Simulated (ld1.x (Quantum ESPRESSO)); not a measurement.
Which change was made? (Cf, TM)

californium (Cf), norm-conserving Troullier–Martins (Kleinman–Bylander form), made with ld1.x (Quantum ESPRESSO) 7.5 (PBE, scalar-relativistic). Core [Xe] 4f14 5d10 6s2, reference 5f10 6p6 6d0.5 7s1.5 7p0. Waves: 7s (bound): rc 3.55 bohr; 6p (bound): rc 2.00 bohr; 6d (bound): rc 4.20 bohr; 5f (bound): rc 1.55 bohr. Local part: the f channel. Core correction: a·sin(br)/r model core inside 0.90 bohr.

Cutoffs, loose and tight: the cutoffs (Ry, on a coarse ladder) from which the occupation-weighted sum of valence levels, in a spherical-Bessel basis at the reference potential, stays within 10 and 1 mRy of its value at 400 Ry. They do not see the model core or the augmentation charge, which bear on the density cutoff. Test errors are all-electron minus pseudo excitation energies from the reference, over the configurations 5f10 6p6 6d0 7s2 7p0; 5f10 6p6 6d0 7s1 7p0; 5f10 6p6 6d0 7s0 7p0; 5f10 6p6 6d0 7s1.5 7p0; 5f11 6p6 6d0 7s0 7p0; 5f10 6p6 6d1 7s1 7p0; 5f10 6p5 6d0 7s2 7p0; variants that change the core or the reference have their own tests.

The base gives: outcome: generated; cutoff, loose: 140 Ry; cutoff, tight: 180 Ry; bound ghosts: s, p, d; largest test error (meV): -202.

(1) After one change the result is: outcome: generated; cutoff, loose: 160 Ry; cutoff, tight: 200 Ry; bound ghosts: s; largest test error (meV): -960 over the solved tests; 1 of 7 tests not solved or not reliable. Which change was it?
A. reference 5f10 6p6 6d0 7s2 7p0
B. core [Rn], valence charge 12; reference 5f10 6d0 7s2 7p0; waves now 7s (bound): rc 3.55 bohr; 7p (bound): rc 3.80 bohr; 5f (bound): rc 1.35 bohr; 6d (bound): rc 4.20 bohr; local potential the d channel; core correction a·sin(br)/r model core inside 0.85 bohr
C. wave 7s (bound): rc 3.55 bohr becomes 7s (bound): rc 5.14 bohr
D. type ultrasoft; waves now 7s (bound): rcut 3.10, rcutus 3.55 bohr; 7s channel at 1.7 Ry: rcut 3.10, rcutus 3.55 bohr; 6p (bound): rc 2.00 bohr; 7p (bound): rc 2.00 bohr; 6d (bound): rcut 3.65, rcutus 4.20 bohr; 6d channel at 3.15 Ry: rcut 3.65, rcutus 4.20 bohr; 5f (bound): rcut 1.35, rcutus 1.55 bohr; 5f channel at 1.95 Ry: rcut 1.35, rcutus 1.55 bohr; local potential all-electron potential smoothed inside 3.25 bohr (lloc = -1); augmentation PSQ, inside the norm-conserving radii

Results:

(1) B. The others give: type ultrasoft; waves now 7s (bound): rcut 3.10, rcutus 3.55 bohr; 7s channel at 1.7 Ry: rcut 3.10, rcutus 3.55 bohr; 6p (bound): rc 2.00 bohr; 7p (bound): rc 2.00 bohr; 6d (bound): rcut 3.65, rcutus 4.20 bohr; 6d channel at 3.15 Ry: rcut 3.65, rcutus 4.20 bohr; 5f (bound): rcut 1.35, rcutus 1.55 bohr; 5f channel at 1.95 Ry: rcut 1.35, rcutus 1.55 bohr; local potential all-electron potential smoothed inside 3.25 bohr (lloc = -1); augmentation PSQ, inside the norm-conserving radii → outcome: failed: find_q: problem finding q | reference 5f10 6p6 6d0 7s2 7p0 → outcome: generated; cutoff, loose: 140 Ry; cutoff, tight: 180 Ry; bound ghosts: s, p, d; largest test error (meV): -66 | wave 7s (bound): rc 3.55 bohr becomes 7s (bound): rc 5.14 bohr → outcome: generated; cutoff, loose: 140 Ry; cutoff, tight: 180 Ry; bound ghosts: s, p, d; largest test error (meV): +246.

Time and hardware: 5 timed runs behind this (1 unconverged or failed) lasted 0.29 to 4 s of wall time each (median 3.9 s), on one thread (processor not recorded).
